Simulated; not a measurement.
Consider the redistribution: `C[Si](O)(F)[SiH3]` + `F[SiH]1CO1` → `O[Si](F)(F)[SiH3]` + `C[SiH]1CO1`.

Isolated molecules relaxed with PBE0-D4/def2-TZVP; ΔE leaves out vibrations. CCSD(T)/CBS adds triple-zeta CCSD(T) − MP2 to the extrapolated MP2 energy (def2 sets, frozen cores). This one scheme is used for every species. Functionals use def2-TZVPP. Each species was taken in one conformer, which may not be the lowest.

| level | ΔE (eV) |
| --- | --- |
| ωB97X-V | -0.20 |
| CCSD/def2-SVP | -0.21 |

(1) What does CCSD(T)/CBS give? (An estimate is asked.)

(2) What do rigid-rotor, harmonic-oscillator terms from PBE0-D4/def2-TZVP frequencies (298.15 K, 1 bar) make of the CCSD(T)/CBS value? (Best estimate.)

Largest T1 diagnostic among the species: 0.013.

Results:

(1) The program gave: -0.20 eV. The listed levels differ from it by 0.00, -0.01 eV.

(2) The program gave: ΔZPE = 0.00 eV, ΔH = -0.20 eV, ΔS = 2 J/(mol·K), ΔG = -0.21 eV.

Leaving LDA and LC-ωPBE aside and taking each functional with its dispersion term where it has one, the values, not all of them listed here, spread over 0.03 eV, from PBE-QIDH to BLYP-D4.

CCSD(T)/CBS has its own doubt, a few kJ/mol and more with outer-core shells, so smaller differences from it don't rank the levels.

Wall times of runs on species here (7 to 12 atoms): BLYP-D4/def2-TZVPP single point (4 runs), 1.6 to 2.5 s each on 2 to 4 threads; PBE0-D4/def2-TZVP vibrational analysis (4 runs), 34 s to 2.9 min each on 2 to 4 threads, plus one NVIDIA H100 GPU for one of the runs. They ran on various AMD EPYC and Arm Neoverse processors. The hosts and some GPUs were shared with other jobs. The program was a development build.
